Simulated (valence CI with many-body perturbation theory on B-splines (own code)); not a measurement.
# Level structure of Db⁴¹⁺

Calculated by valence CI with perturbative core correlation (CI+MBPT): four valence electrons over a frozen Dirac-Fock core [Kr] 4d10 4f14, radial functions for each j: 9 s, 9 p, 8 d, 6 f, 3 g, 1 h, with the one-electron correlation potential Σ1 (screened to all orders), the two-electron term Σ2, the three-electron term Σ3, Breit, model QED; selected single and double excitations, second order for the rest, scaled by the run's own slope (own B-spline code, finite nucleus).

The last digits are not significant, and no measured levels were compared; by estimate large intervals hold to a few tenths of a per cent, small ones and those within an open d or f shell to about a per cent. The list stops below the first excitations out of the core. The start configuration was taken from a lighter ion of the sequence.

Levels 1 to 5 of 5, with energies above the lowest level, (5s^2 5p1/2^2) J=0. "Leading %" is the weight of the configuration and term that name the level; weights of strongly mixed levels are sums over their largest components and can fall short, so below about 35 % the name and the second component can differ from the true leading terms, or belong to a minority configuration. In the jj column 3d3/2^4 stands for four electrons in 3d with j = 3/2.

```tsv
No.	Configuration	Term	J	E (cm⁻¹)	Leading %	g	Leading jj	Second component
1	5s2 5p2	3P	0	0	68		5s^2 5p1/2^2 (100 %)	32 % 5s2 5p2 1S
2	5s2 5p2	3P	1	1369700	100	1.497	5s^2 5p1/2 5p3/2 (100 %)	
3	5s2 5p2	1D	2	1395700	65	1.169	5s^2 5p1/2 5p3/2 (100 %)	34 % 5s2 5p2 3P
4	5s 5p3	3P°	2	2141100	48	1.524	5s 5p1/2^2 5p3/2 (98 %)	26 % 5s 5p3 5S°
5	5s 5p3	3D°	1	2227900	31	1.121	5s 5p1/2^2 5p3/2 (97 %)	29 % 5s 5p3 1P°
```

The ionisation energy to 5s2 5p 2P°_1/2 of the next ion comes out as 1735.2 eV. All 5 levels together are meant to be complete up to 2484200 cm⁻¹.

The run behind this needed 2.7 min of wall time on one thread of Intel Xeon Platinum 8259CL (Skylake/Cascade Lake). The host was shared, so the time is rough.
